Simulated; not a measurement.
Spin states of ReH4, started tetrahedral. Each multiplicity (2, 4) was relaxed separately from this start (or a copy with other small noise):

```xyz
5

Re     0.0051    -0.0006     0.0131
H      0.0194    -0.0376     1.8460
H      1.6744     0.0225    -0.6326
H     -0.8480     1.4600    -0.6229
H     -0.8509    -1.4444    -0.6036
```

Charge 0. Energies are electronic, without zero-point terms. Only these multiplicities were tried. The multiplicity alone is fixed; the spatial state is the one that the search reached.

Task: What spin state does PBE/def2-TZVP with def2 ECPs (unrestricted) prefer here?

Result: Doublet < quartet. The doublet lies lowest; the quartet follows 5.6 kcal/mol above it.

```tsv
state	ΔE (kcal/mol)	<S²>	point group	bonding	Hessian
doublet	0.0	0.76	D2d	same bonds, tetrahedral	minimum
quartet	5.6	3.77	D2d	same bonds, four-coordinate with largest angles of 130° and 130°	minimum
```

- doublet: distances Re1–H2 1.648 Å, Re1–H3 1.649 Å, Re1–H4 1.648 Å, Re1–H5 1.648 Å; angles at Re1 108, 108, 108, 108, 112, 112°.
- quartet: distances Re1–H2 1.691 Å, Re1–H3 1.691 Å, Re1–H4 1.691 Å, Re1–H5 1.691 Å; angles at Re1 73, 73, 130, 130, 130, 130°.

Spin–orbit coupling is left out, which matters for heavy atoms.
